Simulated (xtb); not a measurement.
BI₂ (SMILES I[B]I), doublet, at a GFN2-xTB geometry; GFN2-xTB in xtb.

Starting point, a job that works:

xtb was given this input:
```
$ xtb mol.xyz --gfn 2 --chrg 0 --uhf 1 --json

# file mol.xyz
3

I     -1.86137981    -0.09949148     0.05566904
B     -0.02702252     0.88062837     0.01245938
I      1.86392910     0.01641334    -0.05684445
```

It converges to -8.82423 Eh.

Edit:
```diff
-$ xtb mol.xyz --gfn 2 --chrg 0 --uhf 1 --json
+$ xtb mol.xyz --gfn 2 --chrg 0 --uhf 1 --iterations 3 --json
```

Problem. What does the program do after this edit?

Solution. --iterations 3 is too few SCF cycles. The run doesn't converge: `-1- scf: Self consistent charge iterator did not converge`.

Edit:
```diff
 # file mol.xyz
-3
+2
```

Problem. What happens when this is run?

Solution. The first line of the XYZ file counts one atom too few. The run ends without an error, but with the wrong result: -4.93769 Eh against -8.82423 Eh for the correct input (3.89 Eh). Signs: gap 2.09 eV in place of 1.18 eV; gradient norm 0.047 Eh/bohr in place of 0.000 Eh/bohr.

Edit:
```diff
 # file mol.xyz
-3
+4
+I     1.86392910    0.01641334   -0.05684445
```

Problem. Predict the outcome of the edited job.

Solution. The line of atom 3 was pasted twice. The program stops before any SCF cycle: `-1- Found *very* short distance of  0.000E+00 for I3-I4`.

Edit:
```diff
-$ xtb mol.xyz --gfn 2 --chrg 0 --uhf 1 --json
+$ xtb mol.xyz --gfn 2 --chrg 1 --uhf 1 --json
```

Problem. Predict the outcome of the edited job.

Solution. The charge was typed as 1. The run ends without an error, but with the wrong result: -8.35956 Eh against -8.82423 Eh for the correct input (291.6 kcal/mol). Signs: gap 2.11 eV in place of 1.18 eV; gradient norm 0.078 Eh/bohr in place of 0.000 Eh/bohr.
